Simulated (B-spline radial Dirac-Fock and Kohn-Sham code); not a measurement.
Model: configuration-average Dirac-Fock orbitals. Program: an atomic code on a B-spline grid.

**Question.** This computed X-ray form factor belongs to an atom or ion in its tabulated ground configuration. Which?

```
sin θ/λ (Å⁻¹)      f₀
         0.07  22.990
         0.08  22.987
         0.29  22.835
         0.35  22.761
         0.42  22.657
         0.74  21.959
         0.89  21.516
         1.29  20.038
         2.71  13.393
```

**Answer.** Cf⁷⁵⁺, with 23 electrons in [Ar] 3d5. f₀ tends to the number of electrons as s goes to zero, which the first rows give only roughly, and the rate of fall reflects the nuclear charge, 98.

**Question.** This computed X-ray form factor belongs to an atom or ion in its tabulated ground configuration. Which?

| sin θ/λ (Å⁻¹) | f₀ |
| --- | --- |
| 0.09 | 29.581 |
| 0.16 | 28.721 |
| 0.22 | 27.687 |
| 0.26 | 26.882 |
| 0.36 | 24.625 |
| 0.83 | 14.444 |
| 1.37 | 8.012 |
| 1.62 | 6.687 |
| 2.67 | 4.267 |

**Answer.** Zr¹⁰⁺, with 30 electrons in [Ar] 3d10 4s2. f₀ tends to the number of electrons as s goes to zero, which the first rows give only roughly, and the rate of fall reflects the nuclear charge, 40.

**Question.** This computed X-ray form factor belongs to an atom or ion in its tabulated ground configuration. Which?

| sin θ/λ (Å⁻¹) | f₀ |
| --- | --- |
| 0.11 | 72.342 |
| 0.17 | 71.446 |
| 0.22 | 70.433 |
| 0.27 | 69.200 |
| 0.34 | 67.151 |
| 0.66 | 55.069 |
| 1.59 | 28.522 |
| 3.09 | 14.074 |
| 3.86 | 11.594 |

**Answer.** Sg³³⁺, with 73 electrons in [Xe] 4f14 5d5. f₀ tends to the number of electrons as s goes to zero, which the first rows give only roughly, and the rate of fall reflects the nuclear charge, 106.
